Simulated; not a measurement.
Reactions of CH3F3SSn (`C[S][Sn]([F])([F])[F]`).

Calculated with an electronic-structure code (gas phase, PBE0-D4/def2-TZVP geometries, no zero-point term in ΔE). CCSD(T)/CBS adds triple-zeta CCSD(T) − MP2 to the extrapolated MP2 energy (def2 sets, frozen cores). This one scheme is used for every species. Triplets are unrestricted, without spin–orbit coupling. def2 core potentials past Kr. For Br, Ge, Mg, Se, Sn outer-core shells are correlated without core-valence functions, which leaves a few kJ/mol of doubt a bond. Scalar relativity is left out up to krypton. Each species was taken in one conformer, which may not be the lowest.

Question: Order these by ΔE at CCSD(T)/CBS, lowest first. (An estimate is asked.)
A. `C[S][Sn]([F])([F])[F]` + H₂S → `[F][Sn]([F])([F])[SH]` + CH₃SH
B. `C[S][Sn]([F])([F])[F]` + `C#C[SeH]` → `[F][Sn]([F])([F])[SeH]` + `C#CSC`
C. `C[S][Sn]([F])([F])[F]` + `[OH][Mg][Br]` → `C[O][Mg][Br]` + `[F][Sn]([F])([F])[SH]`
D. `C[S][Sn]([F])([F])[F]` → F₂ + `C[S][Sn][F]`
E. `C[S][Sn]([F])([F])[F]` + `CC(C)(C)Br` → `[F][Sn]([F])([F])[Br]` + `CSC(C)(C)C`
F. `C[S][Sn]([F])([F])[F]` + `N=C=O` → `O=C=[N][Sn]([F])([F])[F]` + CH₃SH
G. `C[S][Sn]([F])([F])[F]` → `[CH2]` (triplet) + `[F][Sn]([F])([F])[SH]`
H. `C[S][Sn]([F])([F])[F]` + `C[O][GeH2][Cl]` → `[F][SnH]([F])[F]` + `C[O][GeH]([Cl])[S]C`

Answer: B (-0.33 eV), E (-0.23 eV), H (-0.08 eV), A (+0.05 eV), F (+0.38 eV), C (+0.52 eV), G (+4.42 eV), D (+6.36 eV).

Largest T1 diagnostic: 0.018, for `N=C=O`.

Wall times of runs on species here (2 to 18 atoms): PBE0-D4/def2-TZVP relaxation (20 runs), 0.6 to 44 s each on 2 to 4 threads, plus one NVIDIA H100 GPU for 3 of the runs; PBE0-D4/def2-TZVP vibrational analysis (18 runs), 1.4 s to 3.6 min each on 2 to 4 threads, plus one NVIDIA H100 GPU for one of the runs. They ran on various AMD EPYC, Arm Neoverse and Intel Xeon processors (where recorded). Some hosts and some GPUs were shared, and the program was a development build.
